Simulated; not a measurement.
Task: These are the eigenvalues of the occupied orbitals of an atom or ion with whole-number occupations (Ry). All-electron calculation, scalar-relativistic Kohn-Sham, PBE, spin-polarised, spherical densities, point nucleus. Program: a radial shooting solver on a logarithmic mesh with Libxc functionals.

orbital  eigenvalue
1s up     -13203.44
1s down   -13203.44
2s up     -2652.457
2s down   -2652.450
2p up     -2017.543
2p down   -2017.536
3s up     -704.7763
3s down   -704.7734
3p up     -535.0316
3p down   -535.0286
3d up     -428.6830
3d down   -428.6781
4s up     -197.8779
4s down   -197.8718
4p up     -143.0371
4p down   -143.0315
4d up     -102.5350
4d down   -102.5284
4f up     -64.06270
4f down   -64.05643
5s up     -49.68973
5s down   -49.67580
5p up     -31.65900
5p down   -31.64670
5d up     -17.13546
5d down   -17.12284
6s up      -8.48648
6s down    -8.43278
6p up      -3.91219
5f up      -3.82578
6p down    -3.80558
5f down    -3.79915
7s up      -0.78270
6d up      -0.63589
6d down    -0.46907
7p up      -0.17912

Which element is it, and in what charge state? The configuration may be excited. Open shells, if any, are filled with parallel spins first.

Result: Z = 109, meitnerium, charge 0: Mt in [Rn] 5f14 6d7 7s1 7p1. The list shows which subshells hold electrons but not how many an open one holds; the 1s level, -6601.7 hartree, gives Z - s = 114.9 by -(Z - s)^2/2, which with screening and relativity narrows Z to a few neighbours, and the depths of the outer levels then fix element, charge and occupations together.

Time and hardware: the calculation behind this took 0.47 s (wall time) on one thread (processor not recorded).
